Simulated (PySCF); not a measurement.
PySCF was given this input:
```python
from pyscf import gto, scf, dft

mol = gto.Mole()
mol.atom = '''
    C     1.010045   -0.591413    0.018048
    C     2.396231   -0.098797   -0.000171
    C     0.024378    0.593068   -0.015337
    H     0.814359   -1.169538    0.923615
    H     0.809536   -1.218372   -0.854187
    Cl   -1.663547    0.014864   -0.000389
    H     2.867452    0.161315   -0.927701
    H     2.899853    0.147328    0.913810
    H     0.152036    1.229211    0.859764
    H     0.153137    1.180222   -0.923928
'''
mol.basis = '6-311+g(2d,p)'
mol.charge = 0
mol.spin = 1
mol.verbose = 4
mol.build()

mf = dft.UKS(mol)
mf.xc = 'b3lyp'
mf = mf.density_fit(auxbasis='def2-universal-jkfit')
mf.kernel()
mf.analyze()
```

Task: What <S^2> does PySCF with DF-B3LYP/6-311+G(2d,p) give?

Result: 0.754

Task: Give the dipole moment at the level DF-B3LYP/6-311+G(2d,p).

Result: 1.95 D

Task: What is the computed HOMO energy (DF-B3LYP/6-311+G(2d,p))?

Result: -6.16 eV

These values belong to the state on which the SCF converged, which isn't shown to be the lowest.

Task: Roughly what does it cost on one core?

Result: roughly 24 core-seconds.
